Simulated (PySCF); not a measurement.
# Nuclear quadrupole coupling in `CCN([SiH3])[SiH2]CCC#N`

C5H14N2Si2.
Geometry (GFN2-xTB, Å), atoms numbered from 1 in this order:
```xyz
23
C5H14N2Si2 angstrom
C     -3.1404   -0.1076    0.4975
C     -1.8456    0.4922    1.0304
N     -0.7189    0.3181    0.1293
Si    -0.5890    1.4812   -1.1629
Si     0.0348   -1.2451    0.1265
C      1.8629   -1.0711   -0.3603
C      2.6044   -0.0773    0.5383
C      3.9660    0.0808    0.1016
N      5.0413    0.1844   -0.2748
H     -3.0184   -1.1767    0.3411
H     -3.9486    0.0553    1.2066
H     -3.4059    0.3541   -0.4500
H     -1.9907    1.5615    1.2061
H     -1.6051    0.0244    1.9887
H     -0.8013    2.7883   -0.5353
H      0.7528    1.3685   -1.7233
H     -1.5851    1.2656   -2.2203
H     -0.5987   -2.2086   -0.7858
H     -0.0403   -1.7294    1.5116
H      1.9585   -0.7556   -1.3988
H      2.3442   -2.0468   -0.2902
H      2.1116    0.8987    0.5060
H      2.6066   -0.4279    1.5741
```

Field gradients from the PBE0/pcSseg-1 density (PySCF, non-relativistic), principal values in atomic units, ordered |Vxx| ≤ |Vyy| ≤ |Vzz|:

```json
{"atom": "N3", "Vxx": "0.1769", "Vyy": "0.6276", "Vzz": "-0.8045"}
{"atom": "N9", "Vxx": "0.4740", "Vyy": "0.4820", "Vzz": "-0.9560"}
```

**Question.** Find the asymmetry η = (Vxx − Vyy)/Vzz and the couplings χ = eQV/h (234.96 MHz × Q in barn × V in au), with Q(14N) = 0.02044 b.

**Answer.** 
```json
{"atom": "N3", "environment": "nitrogen bridging silicon atoms", "nucleus": "14N", "η": "0.56", "χzz (MHz)": "-3.864", "χxx (MHz)": "0.850", "χyy (MHz)": "3.014"}
{"atom": "N9", "environment": "nitrile nitrogen", "nucleus": "14N", "η": "0.01", "χzz (MHz)": "-4.591", "χxx (MHz)": "2.277", "χyy (MHz)": "2.315"}
```

The gradient is axial or nearly so (η below 0.05) at N9. 

**Question.** What is Vzz at N9 in SI units (1 au = 9.71736 × 10²¹ V/m²)?

**Answer.** -0.9560 au = -9.290 × 10²¹ V/m².

Were the hydrogens deuterons (Q(2H) = 0.00286 b), χzz would run from 105 kHz (H18, H19 and H17) to 212 kHz (H11, H12 and H10).

One conformer (not necessarily the lowest) at the GFN2-xTB geometry, without solvent, vibrations or thermal averaging. GFN2-xTB bond lengths can be off by several hundredths of an ångström, more for odd bonds, and the gradients follow them. With a basis this small, the couplings can be 20 % off.

A run of the PBE0/pcSseg-1 NMR shielding calculation behind this (23 atoms in its input) took 72 s on one thread of Intel Xeon, with a peak memory of 1.1 GiB. The host was shared, so the time is rough.
